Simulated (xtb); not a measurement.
xtb was given this input:
```
$ xtb mol.xyz --gfn 0 --chrg -1 --gbsa acetonitrile --json

# file mol.xyz
8

S     -0.00537468    -0.04815724     1.21841919
C      0.01986202     1.30772605    -0.16320033
C     -0.01696070    -1.17565525    -0.08708173
C      0.01720962     0.81295480    -1.37105401
C     -0.00405720    -0.62093181    -1.32562868
H      0.03299419     2.30566269     0.24093354
H     -0.03341327    -2.22952851     0.16092592
H     -0.00990838    -1.25018105    -2.21477794
```

Question: Give the partial charges in atom order at the level GFN0-xTB with GBSA(acetonitrile) in xtb.

Answer: S1 -0.16, C2 -0.11, C3 -0.24, C4 -0.35, C5 -0.01, H6 -0.05, H7 -0.02, H8 -0.07

Question: Give the HOMO-LUMO gap at the level GFN0-xTB with GBSA(acetonitrile).

Answer: 3.24 eV

Question: What total energy does GFN0-xTB with GBSA(acetonitrile) give?

Answer: -14.8065 Eh. The solvation free energy reported for this run is zero, though an anion in acetonitrile should have a sizeable one, so don't take this total as a reliable solvated energy.
